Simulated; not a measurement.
Consider the redistribution: `[CH3][SnH]([CH3])[SiH3]` + `BC(F)[SiH2][SiH3]` → `[BH2][SnH]([CH3])[SiH3]` + `CC(F)[SiH2][SiH3]`.

Program: an electronic-structure code. Geometries: PBE0-D4/def2-TZVP. ΔE: electronic, gas phase. CBS: MP2 limit from def2 TZ/QZ plus the TZ coupled-cluster correction, frozen cores. Functionals use def2-TZVPP. B3LYP here is the variant with VWN-RPA as its local correlation; programs differ in this. Elements past krypton have def2 core potentials. For Sn outer-core shells are correlated without core-valence functions, which leaves a few kJ/mol of doubt a bond. One conformer a species, not always the lowest.

`[CH3][SnH]([CH3])[SiH3]`:

```xyz
14

C     0.238    1.901   -0.865
Sn   -0.301   -0.149   -0.519
C    -1.858   -0.217    0.959
Si    1.740   -1.499    0.259
H     0.625    2.344    0.053
H    -0.640    2.462   -1.187
H     1.003    1.967   -1.638
H    -0.906   -0.811   -1.983
H    -2.713    0.369    0.619
H    -1.496    0.199    1.900
H    -2.178   -1.245    1.126
H     1.380   -2.923    0.502
H     2.279   -0.938    1.530
H     2.827   -1.460   -0.757
```

`BC(F)[SiH2][SiH3]`:

```xyz
13

B     0.540    1.818   -0.688
C    -0.317    0.725   -1.293
F    -1.462    1.094   -1.981
Si   -0.822   -0.037    0.444
Si    0.559   -1.838    0.998
H     1.573    1.479   -0.184
H     0.154    2.943   -0.605
H     0.175   -0.092   -1.830
H    -2.248   -0.422    0.299
H    -0.729    1.015    1.499
H     0.485   -2.871   -0.070
H     0.126   -2.440    2.287
H     1.966   -1.374    1.124
```

`[BH2][SnH]([CH3])[SiH3]`:

Cartesian coordinates in Å:
```
B -0.376 2.133 0.928
Sn 0.327 0.034 0.611
C 1.886 -0.145 -0.863
Si -1.690 -1.339 -0.216
H -0.326 2.935 0.043
H -0.865 2.467 1.965
H 0.874 -0.702 2.061
H 2.123 -1.196 -1.029
H 1.557 0.299 -1.802
H 2.783 0.370 -0.520
H -1.293 -2.756 -0.440
H -2.193 -0.789 -1.505
H -2.806 -1.312 0.767
```

`CC(F)[SiH2][SiH3]`:

```xyz
14

C    -1.004    0.266    2.064
C    -0.775   -0.262    0.669
F    -1.822    0.171   -0.158
Si    0.867    0.293   -0.129
Si    0.924   -0.321   -2.385
H    -0.225   -0.101    2.736
H    -0.982    1.358    2.079
H    -1.972   -0.068    2.447
H    -0.819   -1.358    0.673
H     1.982   -0.360    0.616
H     1.004    1.768    0.024
H     0.655   -1.779   -2.515
H    -0.099    0.429   -3.160
H     2.266   -0.035   -2.960
```

```json
{"level": "PBE-D4", "ΔE (kJ/mol)": "48.2", "difference from CCSD(T)/CBS": "8.2"}
{"level": "PBE0-D4", "ΔE (kJ/mol)": "43.6", "difference from CCSD(T)/CBS": "3.6"}
{"level": "B3LYP-D4", "ΔE (kJ/mol)": "41.7", "difference from CCSD(T)/CBS": "1.7"}
{"level": "ωB97M-V", "ΔE (kJ/mol)": "45.0", "difference from CCSD(T)/CBS": "5.0"}
{"level": "PBE", "ΔE (kJ/mol)": "47.0", "difference from CCSD(T)/CBS": "7.0"}
{"level": "PBE0", "ΔE (kJ/mol)": "42.5", "difference from CCSD(T)/CBS": "2.5"}
{"level": "B3LYP", "ΔE (kJ/mol)": "39.8", "difference from CCSD(T)/CBS": "-0.2"}
{"level": "CCSD/def2-TZVPP", "ΔE (kJ/mol)": "34.4", "difference from CCSD(T)/CBS": "-5.6"}
{"level": "CCSD(T)/def2-TZVPP", "ΔE (kJ/mol)": "38.1", "difference from CCSD(T)/CBS": "-1.9"}
{"level": "MP2/CBS(def2)", "ΔE (kJ/mol)": "44.7", "difference from CCSD(T)/CBS": "4.7"}
{"level": "CCSD(T)/CBS", "ΔE (kJ/mol)": "40.0", "difference from CCSD(T)/CBS": "0"}
```

Largest T1 diagnostic among the species: 0.014.

In def2-TZVPP, CCSD(T) changes the Hartree–Fock value by +17.4 kJ/mol (the triples alone add +3.7 kJ/mol) and MP2 changes it by +22.1 kJ/mol. From PBE to PBE0 (25 % exact exchange), in def2-TZVPP and without D4, ΔE moves by −4.5 kJ/mol.

CCSD(T)/CBS has its own doubt, a few kJ/mol and more with outer-core shells, so smaller differences from it don't rank the levels.

Wall times of runs on species here (13 to 14 atoms): PBE-D4/def2-TZVPP single point (4 runs), 1.9 to 2.8 s each on 2 to 4 threads, plus one NVIDIA H100 GPU for one of the runs; PBE0-D4/def2-TZVPP single point (4 runs), 1.8 to 3.5 s each on 2 to 4 threads, plus one NVIDIA H100 GPU for one of the runs; B3LYP-D4/def2-TZVPP single point (4 runs), 1.9 to 6 s each on 2 to 4 threads, plus one NVIDIA H100 GPU for one of the runs; wB97M-V/def2-TZVPP single point (4 runs), 2.9 to 13 s each on 2 to 4 threads, plus one NVIDIA H100 GPU for one of the runs; PBE0-D4/def2-TZVP relaxation (4 runs), 9.6 s to 1.9 min each on 2 to 4 threads, plus one NVIDIA H100 GPU for one of the runs; CCSD(T)/def2-TZVPP single point (4 runs), 3.9 s to 12 min each on 2 to 4 threads, plus one NVIDIA H100 GPU for one of the runs. They ran on various AMD EPYC, Arm Neoverse and Intel Xeon processors. The hosts and some GPUs were shared, and the program was a development build.
